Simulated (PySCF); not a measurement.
A species of formula C2H6O2Si has this rotational fingerprint, computed with PBE0-D3(BJ)/def2-SVP geometry optimisation, gas phase (PySCF):

| Quantity | Value |
| --- | --- |
| Rotational constants | A = 12723, B = 2206, C = 1947 MHz |
| Dipole components | \|μa\| = 2.11 D, \|μb\| = 1.23 D, \|μc\| = 0.00 D |
| Inertial defect | -9.28 u·Å² |
| κ | -0.95 |

Task: Which candidate fits, each taken in the one conformer that was computed?
A. `[CH3:1][O:2][SiH2:3][CH:4]=[O:5]` with C1–O2–Si3–C4 178°, O2–Si3–C4–O5 -178°
B. `[CH2:1]1[CH2:2][O:3][SiH2:4][O:5]1` with O5–C1–C2–O3 -35°, C1–C2–O3–Si4 26°, C2–O3–Si4–O5 -10°, O3–Si4–O5–C1 -11°
C. `[CH3:1][SiH2:2][O:3][CH:4]=[O:5]` with C1–Si2–O3–C4 180°, Si2–O3–C4–O5 0°
D. `[CH3:1][O:2][C:3](=[O:4])[SiH3:5]` with C1–O2–C3–O4 0°

Result: C. It is C[SiH2]OC=O, a near-prolate asymmetric top. The candidates at the same level (rigid rotor, commonest isotopes):

| SMILES | A (MHz) | B (MHz) | C (MHz) | μa (D) | μb (D) | μc (D) | Δ (u·Å²) | point group | rotor |
| --- | --- | --- | --- | --- | --- | --- | --- | --- | --- |
| C1CO[SiH2]O1 | 6659 | 4906 | 3090 | 1.08 | 0.00 | 0.00 | -15.36 | C2 | asymmetric top |
| C[SiH2]OC=O | 12723 | 2206 | 1947 | 2.11 | 1.23 | 0.00 | -9.28 | – | near-prolate asymmetric top |
| COC(=O)[SiH3] | 8872 | 2410 | 1963 | 0.64 | 1.53 | 0.01 | -9.21 | – | asymmetric top |
| CO[SiH2]C=O | 17219 | 1754 | 1640 | 2.96 | 0.02 | 0.02 | -9.26 | near Cs | near-prolate asymmetric top |

`C1CO[SiH2]O1` has B 122 % too high; `COC(=O)[SiH3]` has A 30 % too low; `CO[SiH2]C=O` has A 35 % too high. No structure here is proved a minimum.

Cost: 4 timed runs behind this (PBE0-D3(BJ)/def2-SVP geometry optimisation; inputs of 11 atoms) took 26 to 43 s of wall time each, on one thread of Arm Neoverse V2 or Intel Xeon Platinum 8259CL (where recorded). Some hosts were shared, so the times are rough.
